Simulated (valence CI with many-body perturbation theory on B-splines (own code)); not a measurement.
Which ion has this spectrum?

A relativistic CI+MBPT calculation for an atom or ion with 13 electrons gives these levels (Ry):

| J | Parity | E | g |
| --- | --- | --- | --- |
| 1/2 | odd | 0.000 | 0.64 |
| 1/2 | even | 14.917 | 2.06 |
| 3/2 | odd | 46.495 | 1.32 |
| 3/2 | even | 58.746 | 1.61 |
| 5/2 | even | 60.328 | 1.32 |
| 3/2 | even | 61.976 | 0.97 |
| 1/2 | even | 62.932 | 1.28 |
| 3/2 | even | 66.537 | 0.83 |
| 5/2 | even | 75.907 | 1.19 |
| 3/2 | odd | 76.293 | 0.84 |
| 3/2 | odd | 77.436 | 0.94 |
| 5/2 | odd | 78.222 | 1.01 |
| 1/2 | odd | 80.534 | 0.41 |
| 3/2 | odd | 81.295 | 1.27 |

The energies are calculated, and their last digits are not significant.

(1) Which is it?
A. Rn73+
B. At72+
C. Po71+
D. Bi70+

Results:

(1) D. Bi70+, ground level (3s^2 3p1/2) J=1/2.

The run behind this took 86 s (wall time) on one thread of Intel Xeon Platinum 8259CL (Skylake/Cascade Lake). The host was shared with other jobs, which can slow a run.
